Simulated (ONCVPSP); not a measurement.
## PBE ONCV dataset for americium (Am), fully relativistic all-electron reference.

- Element: americium
- Generator: ONCVPSP 4.0.1
- Type: optimised norm-conserving Vanderbilt (ONCV)
- Functional: PBE
- Relativity: fully relativistic
- Frozen core: [Xe] 4f14
- Valence charge: 27
- Reference configuration: 5d10 5f6 6s2 6p6 6d1 7s2
- Partial waves: 6s+7s: rc 2.65 bohr, ncon 3, nbas 7, qcut 4.2 1/bohr, 2 projectors; 6p: rc 2.60 bohr, ncon 3, nbas 6, qcut 6.2 1/bohr, 1 projector; 5d+6d: rc 1.15 bohr, ncon 4, nbas 8, qcut 12.9 1/bohr, 2 projectors; 5f: rc 1.05 bohr, ncon 4, nbas 7, qcut 11.3 1/bohr, 1 projector
- Local potential: polynomial inside 1.05 bohr (lpopt 5, dvloc0 4 Ha)
- Core correction: none

Open shells are filled in proportion to 2j + 1.

- Cutoffs needed: 83 Ha and 170 Ha (the cutoffs (Ha) at which the residual kinetic energy of the hardest occupied pseudo-wave falls to 1 and 0.1 mHa per electron)
- Ghost test: ghosts flagged at negative energy: s at -174.9 eV, p3/2 at -108.3 eV, p1/2 at -68.5 eV; no localised positive-energy state flagged; a true bound ghost makes a file unfit for plane-wave use
- Largest excitation error: +44 meV (all-electron minus pseudo) for 5d10 5f7 6s2 6p6 6d0 7s0, out of 4 test configurations

Time and hardware: the ONCVPSP run behind this took 8.2 s of wall time on one thread (processor not recorded).
